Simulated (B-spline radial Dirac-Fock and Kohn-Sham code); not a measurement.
**Core-level shifts of curium with charge state**

Level of theory: ΔSCF Dirac-Fock with Breit, self-energy and vacuum polarisation, finite nucleus, configuration average; a radial finite-basis atomic code. Each ion is free and in its tabulated ground configuration. The model has no electron correlation.

Reference: Cm⁴⁷⁺, [Kr] 4d10 4f3, with 2p3/2 21141.8 eV, 3p1/2 8083.1 eV, 3p3/2 6966.4 eV, 4s 3620.5 eV, 4p3/2 3097.9 eV, Kα1 (K-L3) 109266.7 eV, Kβ1 (K-M3) 123442.1 eV, Lℓ (L3-M1) 12664.5 eV. Shifts from it, in eV (a dash: the subshell is empty, belongs to an open shell averaged over j, or its hole state is left out as unreliable):

```csv
ion,configuration,2p3/2,3p1/2,3p3/2,4s,4p3/2,Kα1,Kβ1,Lℓ
Cm⁴⁸⁺,[Kr] 4d10 4f2,+96.9,+96.0,+94.7,+79.0,+75.5,-2.16,+0.08,+1.09
Cm⁴⁹⁺,[Kr] 4d10 4f1,+195.3,+193.4,+190.6,+158.8,+151.7,-4.36,+0.32,+2.35
Cm⁵⁰⁺,[Kr] 4d10,?,?,?,?,?,?,?,?
Cm⁵¹⁺,[Kr] 4d9,+399.7,+387.5,+381.2,+315.6,+301.4,-4.83,+13.68,+13.76
Cm⁵²⁺,[Kr] 4d8,+505.4,+483.9,+475.4,+392.4,+374.7,-2.98,+26.99,+24.02
Cm⁵³⁺,[Kr] 4d7,+612.2,+581.2,+570.5,+469.8,+448.5,-1.05,+40.67,+34.54
```

**Question.** Give the missing shifts for Cm⁵⁰⁺.

**Answer.** 2p3/2 +295.1, 3p1/2 +292.1, 3p3/2 +287.8, 4s +239.3, 4p3/2 +228.7, Kα1 -6.61, Kβ1 +0.73, Lℓ +3.77 (eV).

Over this range L3 (2p3/2) moves by +612.2 eV and Kα1 by -1.1 eV: a line is a difference of two levels that shift in the same direction.

Values without a named source are computed, but for edge energies of neutral atoms, which are taken from tables.
